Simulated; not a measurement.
Coulomb parameter of the 5f shell of neutral neptunium in the model configuration [Rn] 5f3 6d2 7s2, as a second difference U = [E(n + 0.25) + E(n - 0.25) - 2 E(n)] / (0.25)^2 with all orbitals relaxed. "Bare": the charge of the atom changes with n. "Screened": the 6d shell takes up the change at fixed total charge, which measures U(5f,5f) + U(6d,6d) - 2 U(5f,6d). All-electron calculation, Dirac Kohn-Sham, PBE, spin-unpolarised, spherical densities, point nucleus; open shells are shared between the two j in proportion to 2j + 1. Program: a radial shooting solver on a logarithmic mesh with Libxc functionals.

case                     configuration  E - E(n) (eV)
start                 [Rn] 5f3 6d2 7s2          0.000
bare +0.25         [Rn] 5f3.25 6d2 7s2         -1.521
bare -0.25         [Rn] 5f2.75 6d2 7s2          2.153
screened +0.25  [Rn] 5f3.25 6d1.75 7s2         -0.981
screened -0.25  [Rn] 5f2.75 6d2.25 7s2          1.137

U(bare) = 10.112 eV, U(screened by 6d) = 2.502 eV, against the Slater integral F0(5f,5f) = 18.381 eV with frozen orbitals. The step up makes a negative ion, whose loosely bound charge lowers the bare value.

Time and hardware: 5 timed runs behind this needed 0.2 to 0.21 s of wall time each (median 0.2 s), on one thread (processor not recorded).
